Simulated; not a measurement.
Question: These are the eigenvalues of the occupied orbitals of an atom or ion with whole-number occupations (hartree). Method: scalar-relativistic Kohn-Sham, r2SCAN, spin-polarised, spherical densities, finite nucleus; meta-GGA in the generalised Kohn-Sham scheme; Fermi nuclear charge, rms radius of each element as measured or else 0.836 A^(1/3) + 0.57 fm; computed with a radial shooting solver on a logarithmic mesh with Libxc functionals.

1s up: -6406.628
1s down: -6406.628
2s up: -1283.577
2s down: -1283.570
2p up: -989.1209
2p down: -989.1142
3s up: -341.8351
3s down: -341.8340
3p up: -262.6312
3p down: -262.6299
3d up: -210.5745
3d down: -210.5702
4s up: -96.59388
4s down: -96.58859
4p up: -70.86977
4p down: -70.86588
4d up: -50.94901
4d down: -50.94370
4f up: -31.91459
4f down: -31.90912
5s up: -24.86376
5s down: -24.84841
5p up: -16.46977
5p down: -16.45739
5d up: -9.34560
5d down: -9.33473
6s up: -5.09820
6s down: -5.05294
6p up: -2.97473
6p down: -2.86834
5f up: -2.78879
5f down: -2.76432
6d up: -1.31771
7s up: -1.28887

Which element is it, and in what charge state? The configuration may be excited. Open shells, if any, are filled with parallel spins first.

Answer: Z = 108, hassium, charge +3: Hs3+ in [Rn] 5f14 6d4 7s1. The list shows which subshells hold electrons but not how many an open one holds; the 1s level, -6406.6 hartree, gives Z - s = 113.2 by -(Z - s)^2/2, which with screening and relativity narrows Z to a few neighbours, and the depths of the outer levels then fix element, charge and occupations together.

The calculation behind this took 0.3 s of wall time on one thread of Arm Neoverse V2. The host was shared with other jobs.
